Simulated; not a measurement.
Reaction (isomerisation): `[SiH3]C[SiH2]C=S` → `C[SiH]([SiH3])C=S`

Isolated molecules relaxed with PBE0-D4/def2-TZVP; ΔE leaves out vibrations. CBS: MP2 limit from def2 TZ/QZ plus the TZ coupled-cluster correction, frozen cores. DFT in def2-TZVPP. B3LYP here is the variant with VWN-RPA as its local correlation; programs differ in this. One conformer a species, not always the lowest.

`[SiH3]C[SiH2]C=S`:

```xyz
13

Si    1.619    0.277    1.004
C     0.800   -0.553   -0.464
Si   -1.039   -0.754   -0.283
C    -1.923    0.866   -0.669
S    -1.193    2.176   -1.259
H     3.009    0.690    0.675
H     0.853    1.477    1.432
H     1.664   -0.676    2.146
H     0.981    0.048   -1.361
H     1.261   -1.533   -0.618
H    -1.427   -1.151    1.101
H    -1.602   -1.774   -1.213
H    -3.002    0.909   -0.490
```

`C[SiH]([SiH3])C=S`:

```xyz
13

C    -0.721   -0.061   -1.698
Si    0.464   -0.306   -0.279
Si   -0.633   -0.747    1.749
C     1.491    1.239    0.030
S     1.117    2.700   -0.546
H    -1.325   -0.958   -1.853
H    -1.386    0.780   -1.497
H    -0.173    0.155   -2.618
H     1.417   -1.425   -0.540
H    -1.587    0.354    2.054
H    -1.391   -2.026    1.667
H     0.351   -0.848    2.860
H     2.374    1.143    0.671
```

**Question.** Is it downhill or uphill in electronic energy at CCSD(T)/CBS, and by how much? (Best estimate.)

**Answer.** Computed: Nearly level: ΔE = +0.8 kJ/mol.

**Question.** What do these levels give: B3LYP-D4, B2PLYP, CCSD(T)/def2-TZVPP, MP2/def2-QZVPP, SCS-MP2/def2-QZVPP, CCSD/CBS(def2)? (Best estimate.)

**Answer.** Computed: B3LYP-D4 -4.1, B2PLYP -1.6, CCSD(T)/def2-TZVPP 0.8, MP2/def2-QZVPP 6.0, SCS-MP2/def2-QZVPP 6.5, CCSD/CBS(def2) 1.7 kJ/mol.

Largest T1 diagnostic among the species: 0.015.

From PBE to PBE0 (25 % exact exchange), in def2-TZVPP and without D4, ΔE moves by +5.3 kJ/mol.

Wall-clock times of runs on species here (13 atoms): PBE0-D4/def2-TZVPP single point (2 runs), 3.9 to 5.5 s each; B3LYP-D4/def2-TZVPP single point (2 runs), 6 to 8 s each; MP2/def2-QZVPP single point (2 runs), 30 to 43 s each; PBE0-D4/def2-TZVP relaxation (2 runs), 46 to 59 s each; CCSD(T)/def2-TZVPP single point (2 runs), 3.5 to 4.3 min each; PBE0-D4/def2-TZVP vibrational analysis, 4.1 min. They ran on 4 threads of Arm Neoverse V2 (where recorded). Some hosts were shared, and the program was a development build.
